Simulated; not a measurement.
One change: `C=C=C(N)F` becomes `C=C=[C](F)[SnH3]`.

PBE0-D4/def2-TZVP geometries, multiplicity 1. Each molecule was computed in one conformer, which needn't be the lowest.

Elements past krypton have def2 core potentials.

```csv
property,`C=C=C(N)F`
size of the dipole moment (PBE/def2-TZVPP) / D,2.22
HOMO energy (PBE0/def2-TZVPP) / eV,-6.34
HOMO–LUMO gap (PBE/def2-TZVPP) / eV,3.75
LUMO energy (ωB97M-V/def2-TZVPP) / eV,1.81
size of the dipole moment (ωB97M-V/def2-TZVPP) / D,2.29
HOMO–LUMO gap (PBE0/def2-TZVPP) / eV,5.99
```

(1) Give the same properties after the change, and the shifts. (An estimate is asked.)

Answers

(1) The program gave:
```json
{"property": "size of the dipole moment (PBE/def2-TZVPP) / D", "`C=C=[C](F)[SnH3]`": "1.56", "shift": "-0.66"}
{"property": "HOMO energy (PBE0/def2-TZVPP) / eV", "`C=C=[C](F)[SnH3]`": "-7.44", "shift": "-1.10"}
{"property": "HOMO–LUMO gap (PBE/def2-TZVPP) / eV", "`C=C=[C](F)[SnH3]`": "4.37", "shift": "0.62"}
{"property": "LUMO energy (ωB97M-V/def2-TZVPP) / eV", "`C=C=[C](F)[SnH3]`": "1.00", "shift": "-0.81"}
{"property": "size of the dipole moment (ωB97M-V/def2-TZVPP) / D", "`C=C=[C](F)[SnH3]`": "1.74", "shift": "-0.55"}
{"property": "HOMO–LUMO gap (PBE0/def2-TZVPP) / eV", "`C=C=[C](F)[SnH3]`": "6.55", "shift": "0.56"}
```

With PBE0 the HOMO falls by 1.10 eV and the LUMO falls by 0.54 eV, so the gap widens by about 0.56 eV. PBE moves the HOMO by -1.09 eV and ωB97M-V by -1.10 eV. Dipoles are sizes alone; their direction can turn.

Positive LUMOs are unbound, so they and the gaps depend on the basis.

Wall times of runs on species here (9 to 10 atoms): PBE0-D4/def2-TZVPP single point (2 runs), 1.9 to 3.1 s each on 2 to 4 threads; wB97M-V/def2-TZVPP single point (2 runs), 4 to 13 s each on 2 to 4 threads; B97M-V/def2-TZVPP single point, 11 s on 2 threads; PBE0-D4/def2-TZVP relaxation (2 runs), 50 to 52 s each on 2 to 4 threads; PBE0-D4/def2-TZVP vibrational analysis, 2.5 min on 2 threads. They ran on AMD EPYC 9R45 or Arm Neoverse V1. The hosts were shared, and the program was a development build.
